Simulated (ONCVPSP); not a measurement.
Plane-wave convergence, ONCV potential for Sr

* Element: strontium
* Generator: ONCVPSP 4.0.1
* Type: optimised norm-conserving Vanderbilt (ONCV)
* Functional: PBEsol
* Relativity: fully relativistic
* Frozen core: [Ar] 3d10
* Valence charge: 10
* Reference configuration: 4s2 4p6 4d1 5s1
* Partial waves: 4s+5s: rc 2.65 bohr, ncon 4, nbas 7, qcut 5.2 1/bohr, 2 projectors; 4p: rc 2.10 bohr, ncon 5, nbas 9, qcut 6 1/bohr, 2 projectors, debl 0.9 Ha; 4d: rc 4.00 bohr, ncon 4, nbas 9, qcut 4.5 1/bohr, 2 projectors, debl 1.6 Ha; f scattering state at 0.28 Ha: rc 3.50 bohr, ncon 4, nbas 9, qcut 2.9 1/bohr, 2 projectors, debl 3 Ha
* Local potential: polynomial inside 1.50 bohr (lpopt 5, dvloc0 3 Ha)
* Core correction: Teter function, fcfact 3, rcfact 1.4

Open shells are filled in proportion to 2j + 1.

Q: For each optimised wave give the share of its norm inside rc, the residual kinetic energy above qcut (Ha) and the cutoffs (Ha) for errors of 10, 1, 0.1 and 0.01 mHa per electron.

A:

```tsv
wave	norm inside rc	residual KE	10 mHa	1 mHa	0.1 mHa	0.01 mHa
4s	0.985	4.8e-08	2.7	4.2	8.2	10.2
5s	0.102	2.6e-07	2.1	4.2	8.7	10.8
4p j=3/2	0.822	1.7e-05	5.4	7.9	15.1	24.2
p projector 2 j=3/2	0.076	7.8e-06	4.6	6.6	13.7	17.6
4p j=1/2	0.838	1.5e-05	5.7	7.7	14.7	22.9
p projector 2 j=1/2	0.073	7.3e-06	4.7	6.8	13.2	17.4
4d j=5/2	0.585	3.0e-09	3.9	5.4	6.6	7.7
d projector 2 j=5/2	0.279	4.1e-07	6.2	7.3	8.3	9.1
4d j=3/2	0.597	2.9e-09	3.9	5.4	6.7	7.7
d projector 2 j=3/2	0.280	4.3e-07	6.2	7.4	8.3	9.1
f projector 1 j=7/2	0.151	1.7e-04	1.5	3.2	5.0	24.6
f projector 2 j=7/2	0.227	2.8e-01	33.2	40.1	54.7	90.8
f projector 1 j=5/2	0.151	1.7e-04	1.5	3.2	5.0	24.6
f projector 2 j=5/2	0.227	2.8e-01	33.2	40.1	54.7	90.8
```

The occupied waves need 7.9 Ha and 15 Ha for 1 and 0.1 mHa. The cutoffs count occupied waves only; projector 2 of the f channel, the hardest unoccupied one, needs 40 Ha at the loose tolerance. Note: ghosts flagged at negative energy: d3/2 at -380.5 eV; GHOST(+) flagged for f7/2 at 78.0 eV, f5/2 at 78.1 eV. A true bound ghost makes a file unfit for plane-wave use. 2 of 4 tests not solved or not reliable.

Run time: the ONCVPSP run behind this took 6.8 s of wall time on one thread (processor not recorded).
